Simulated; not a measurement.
Valence configurations of the rutherfordium ion Rf2+ (all share [Rn]). Method: scalar-relativistic Kohn-Sham, BLYP, spin-unpolarised, spherical densities, point nucleus; computed with a radial shooting solver on a logarithmic mesh with Libxc functionals. Energies are relative to 5f14 7s2; eigenvalues in eV.

valence,E (eV),e(5f),e(6d),e(7p),e(7s)
5f14 7s2,0.000,-35.952,-,-,-20.363
5f12 7s2 7p2,62.202,-55.033,-,-15.985,-25.708
5f12 6d2 7s2,43.896,-47.260,-21.235,-,-21.989
5f14 7s1 7p1,7.782,-37.821,-,-13.553,-21.486
5f14 6d0.5 7s1.5,1.146,-35.060,-17.604,-,-19.990
5f13 6d1 7s2,19.889,-41.592,-19.733,-,-21.229
5f13.5 7s2 7p0.5,12.601,-40.652,-,-13.600,-21.760
5f13 7s2 7p1,27.140,-45.401,-,-14.427,-23.111
5f13 6d2 7p1,29.462,-41.539,-20.001,-13.551,-
5f14 6d1 7s1,2.378,-34.201,-17.075,-,-19.627

NIST lists [Rn] 5f14 7s2 as the ground configuration; this level of theory agrees among the configurations tried. The energies are those of spherical spin-averaged densities, not of single terms.

Cost: 10 timed runs behind this took 0.15 to 0.17 s of wall time each (median 0.16 s), on one thread (processor not recorded).
